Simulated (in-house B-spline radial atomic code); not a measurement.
Binding energies in Es8+

NIST's tabulated ground configuration is [Rn] 5f5; each binding energy is the energy of the ion with one electron taken from that subshell, relaxed, less that of the parent. All numbers are computed (Dirac-Hartree-Fock, average of configuration; Fermi nucleus of rms radius 5.85048 fm) with a radial B-spline atomic code at the basis-set limit, not measured. Energies include first-order Breit, QED and recoil terms.

```
subshell  X-ray name  binding energy (eV)   -ε (eV)  relaxation (eV)
      1s           K               138537  139602.2            108.8
      2s          L1              26939.6   27141.7             63.6
   2p1/2          L2              26011.3   26221.4             70.1
      3s          M1               7138.7    7203.7             35.0
   3p1/2          M2               6716.6    6782.9             36.8
   3p3/2          M3               5419.3    5467.0             32.6
   3d3/2          M4               4768.7    4816.2             36.6
   3d5/2          M5               4520.5    4563.3             35.3
      4s          N1               2037.6    2060.6             15.4
   4p1/2          N2               1842.4    1865.2             15.6
   4p3/2          N3               1488.5    1505.1             13.5
   4d3/2          N4               1181.5    1197.3             13.9
   4d5/2          N5               1118.3    1132.6             13.3
      5s          O1                584.1     591.3              5.3
   5p1/2          O2                501.6     508.3              5.1
   5p3/2          O3                410.5     415.2              4.1
   5d3/2          O4                285.5     289.4              3.6
   5d5/2          O5                271.5     274.8              3.4
      6s          P1                185.1     186.4              0.8
   6p1/2          P2                154.1     155.3              0.8
      5f           -                  135     136.9              2.1
   6p3/2          P3                132.9     133.6              0.5
```

Relaxation = -ε minus the binding energy without Breit, QED and recoil terms.

Emission lines follow as differences of binding energies, with λ = 12398.42 eV·Å / E:

```
 line          holes  energy (eV)  wavelength (Å)
 K-L2     1s → 2p1/2     112525.8         0.11018
 K-M3     1s → 3p3/2     133117.8        0.093139
L2-M4  2p1/2 → 3d3/2      21242.6         0.58366
L1-M3     2s → 3p3/2      21520.3         0.57613
L2-N4  2p1/2 → 4d3/2      24829.8         0.49934
```

**Question.** What does it cost to remove both a 4s and a 6p1/2 electron?

**Answer.** 2212.3 eV, which is 20.55 eV more than the two single binding energies together.

**Question.** What does it cost to remove two 3d3/2 electrons?

**Answer.** 9659.8 eV, which is 122.3 eV more than the two single binding energies together.

**Question.** What does it cost to remove both a 3d3/2 and a 6p1/2 electron?

**Answer.** 4943.7 eV, which is 20.8 eV more than the two single binding energies together.

Run times: 39 timed runs behind this needed 1.4 to 1.8 s of wall time each (median 1.7 s), on one thread (processor not recorded).
